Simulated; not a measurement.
N, configuration [He] 2s2 2p3. Calculated with a radial shooting solver on a logarithmic mesh with Libxc functionals: scalar-relativistic Kohn-Sham, MS2 meta-GGA, spin-polarised, spherical densities, finite nucleus; open shells are filled with parallel spins first; meta-GGA in the generalised Kohn-Sham scheme; Fermi nuclear charge, rms radius 2.5582 fm.

Radial electron density D(r) = 4 pi r^2 rho(r):

```
   r/bohr * D(r) (the largest magnitude, 7.33, reaches the edge; | marks zero)
  0.01897 |    *
  0.02354 |       *
  0.02922 |          *
  0.03626 |               *
  0.04501 |                    *
  0.05631 |                           *
  0.06988 |                                   *
  0.08673 |                                           *
   0.1076 |                                                  *
   0.1336 |                                                      *
   0.1658 |                                                      *
   0.2058 |                                                 *
   0.2554 |                                       *
    0.317 |                            *
   0.3965 |                    *
   0.4922 |                *
   0.6108 |                  *
   0.7581 |                      *
   0.9409 |                         *
    1.168 |                        *
    1.449 |                   *
    1.799 |            *
    2.232 |      *
    2.793 |  *
    3.466 |*
    4.302 *
    5.339 *
    6.626 *
```

D(r) has 2 maxima, at r = 0.148, 0.995 bohr, and minima at 0.504 bohr, inside which lie 2.17 electrons.

The run behind this took 0.13 s on one thread (processor not recorded).
